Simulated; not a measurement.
Species: Ni4+. Configuration: [Ar] 3d6.

Method: scalar-relativistic Kohn-Sham, PBEsol, spin-polarised, spherical densities, finite nucleus; open shells are filled with parallel spins first; Fermi nuclear charge, rms radius 3.7757 fm; computed with a radial shooting solver on a logarithmic mesh with Libxc functionals.

Energy parts (hartree):
part                       energy
total                 -1514.94870
kinetic                1536.00625
electron-nucleus      -3582.35068
Hartree                 591.68684
exchange-correlation    -60.29111

Orbitals (lengths in bohr, moments of r in powers of bohr; <r^-3> diverges for s and p1/2; r(max) is where P^2 peaks):
| orbital | occ. | eigenvalue (hartree) | r(max) | <r^2> | <r^-3> |
|---|---|---|---|---|---|
| 1s up | 1 | -303.8379 | 0.03542 | 0.003940 | - |
| 1s down | 1 | -303.8378 | 0.03542 | 0.003940 | - |
| 2s up | 1 | -38.45943 | 0.2048 | 0.07102 | - |
| 2s down | 1 | -38.35871 | 0.2046 | 0.07077 | - |
| 2p up | 3 | -33.42195 | 0.1650 | 0.05709 | 622.2 |
| 2p down | 3 | -33.34582 | 0.1648 | 0.05682 | 624.5 |
| 3s up | 1 | -6.42478 | 0.6358 | 0.6097 | - |
| 3s down | 1 | -6.23163 | 0.6370 | 0.6151 | - |
| 3p up | 3 | -4.95366 | 0.6407 | 0.6694 | 84.02 |
| 3p down | 3 | -4.76352 | 0.6426 | 0.6789 | 82.51 |
| 3d up | 5 | -2.58976 | 0.6035 | 0.8575 | 8.680 |
| 3d down | 1 | -2.40311 | 0.6103 | 0.9051 | 8.408 |

The highest occupied level is 3d down at -65.392 eV. For comparison, the ionisation energy in NIST's Atomic Spectra Database is 76.1 eV (semi-empirical). In exact Kohn-Sham theory the highest level is minus the ionisation energy, but local and semilocal functionals leave it too shallow, through self-interaction and a potential that decays too fast; potentials with the right tail come closer. The density falls to 0.001 e/bohr^3 at r = 2.45 bohr.

Cost: the calculation behind this took 0.13 s of wall time on one thread (processor not recorded).
